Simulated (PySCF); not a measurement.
Constitutional and geometric isomers with formula C2H10Si2. Gas-phase values, no solvent. One relaxed conformer stands for each flexible species; it need not be the lowest. Strings in code marks are SMILES.

Computed with PySCF with PBE0-D3(BJ)/def2-TZVP. All candidates: neutral, multiplicity 1. 

```json
{
  "HOMO–LUMO gap": "8.39 eV",
  "HOMO": "-8.01 eV"
}
```

Task: Name which member has these values.
A) `C[SiH](C)[SiH3]`
B) `C[SiH2][SiH2]C` (C–Si–Si–C torsion 180°)
C) `[SiH3]CC[SiH3]` (Si–C–C–Si torsion 180°)
D) `CC[SiH2][SiH3]` (C–C–Si–Si torsion 59°)

Result: C, `[SiH3]CC[SiH3]` (Si–C–C–Si torsion 180°). The others give `C[SiH](C)[SiH3]`: 8.14 eV, -7.74 eV; `C[SiH2][SiH2]C` (C–Si–Si–C torsion 180°): 7.75 eV, -7.70 eV; `CC[SiH2][SiH3]` (C–C–Si–Si torsion 59°): 8.10 eV, -7.95 eV
